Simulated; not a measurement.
Geometry (Å), basis def2-TZVPD:
```xyz
3

Ge    -0.00565     0.00111     0.44930
F      0.70485     1.19282    -0.79296
F     -0.68477    -1.19675    -0.80455
```

Output of a run of the program:

```
WARN dft: RAYON_NUM_THREADS=1 ignored (pool sized by the plan → 1); use --threads N
Functional definition: wB97X
integrals: 0.07 GiB planned
808 factors; their error is unknown
integrals: 0.10 GiB planned
180 factors; integrals over basis functions are off by at most 6.5e-5 eV
mean field: 0.57 GiB planned
mean field evaluation 1: about -61951.1071 eV, gradient 5.7e1 eV
mean field evaluation 2: about -61944.7852 eV, gradient 9.2e1 eV
mean field evaluation 4: about -61956.2190 eV, gradient 6.3e-1 eV
mean field evaluation 8: about -61956.3742 eV, gradient 3.2e-2 eV
mean field evaluation 16: about -61956.3742 eV, gradient 2.3e-5 eV
mean field -61956.37417898 eV, -2276.8547555388 hartree, gradient 2.3e-5 eV, S^2 0.000000; 0 other end points of the search recorded, 0 dependent functions left out
reference -61956.37413998 eV, -2276.8547541055 hartree; 25, 25 occupied and 109, 109 virtual orbitals, 808 factors
Total energy: -61956.37413998 eV, -2276.8547541055 hartree
```

Problem. Write an input that produces this run.

Solution. This is not unique; one that fits is 
Input:
```yaml
crystal:
  periodic: [false, false, false]
  atoms:
    - {symbol: Ge, position_ang: [-0.00564895, 0.00110658, 0.44929983]}
    - {symbol: F, position_ang: [0.70485134, 1.19282022, -0.79296222]}
    - {symbol: F, position_ang: [-0.68476618, -1.19675475, -0.80454829]}
basis:
  gaussian:
    orbitals: def2-TZVPD
hamiltonian:
  xc: {name: wB97X}
```
